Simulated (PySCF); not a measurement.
SMILES C(=C=C=CC=C)CC, C₈H₁₀

Cartesian coordinates in Å; atom numbers follow the order of the lines, from 1:
```xyz
18

C     4.296    0.397   -0.889
C     3.012    0.141   -0.640
C     2.202    0.938    0.241
C     0.928    0.679    0.489
C    -0.280    0.439    0.722
C    -1.545    0.168    0.957
C    -2.285   -0.972    0.330
C    -3.487   -0.471   -0.471
H     4.881   -0.215   -1.553
H     4.803    1.231   -0.432
H     2.520   -0.702   -1.109
H     2.674    1.788    0.719
H    -2.115    0.800    1.627
H    -1.614   -1.536   -0.321
H    -2.639   -1.642    1.119
H    -3.159    0.186   -1.275
H    -4.171    0.084    0.168
H    -4.027   -1.308   -0.908
```

Method: PySCF, GIAO B97-2/pcSseg-1 magnetisability, rotational g tensor and spin-rotation constants, non-relativistic, gas phase. Geometry: GFN2-xTB.

Q: How diamagnetic is it, and how anisotropic?

A: Isotropic -1151 × 10⁻³⁰ J/T², or -69.3 × 10⁻⁶ cm³/mol; principal values -1366, -1049, -1037 × 10⁻³⁰ J/T², anisotropy 323 × 10⁻³⁰ J/T² (root of half the summed squared differences of the principal values). The susceptibility is in cgs units.

Q: Split it along the inertial axes a, b, c into diamagnetic and paramagnetic parts about the centre of mass, with the quadrupole moment.

A: 
```
axis  χ (10⁻⁶ cm³/mol)  diamagnetic (10⁻⁶ cm³/mol)  paramagnetic (10⁻⁶ cm³/mol)  summed x² of all electrons (Å²)  quadrupole Θ (D Å)
   a             -63.0                      -279.8                        216.8                            456.3               +9.05
   b             -64.7                     -2024.2                       1959.5                             45.1               -0.79
   c             -80.3                     -2127.1                       2046.9                             20.8               -8.26
```
Anisotropies 2χaa − χbb − χcc = +19.1 and 2χbb − χaa − χcc = +13.8 × 10⁻⁶ cm³/mol. Θ is traceless in Buckingham's convention.

Q: And the rotational g tensor?

A: 
| axis | rotational constant (GHz) | g | nuclear part | electronic part |
| --- | --- | --- | --- | --- |
| a | 7.2608 | -0.0861 | 0.6535 | -0.7396 |
| b | 0.6427 | -0.0053 | 0.5863 | -0.5916 |
| c | 0.6103 | +0.0006 | 0.5875 | -0.5868 |

Asymmetric top; isotopes 12C, 1H; no vibrational averaging.

Cost: the PySCF run behind this (18 atoms in its input) needed 30 s (wall time) on one thread of Arm Neoverse V1, with a peak memory of 0.81 GiB. The host was shared with other jobs, which can slow a run.
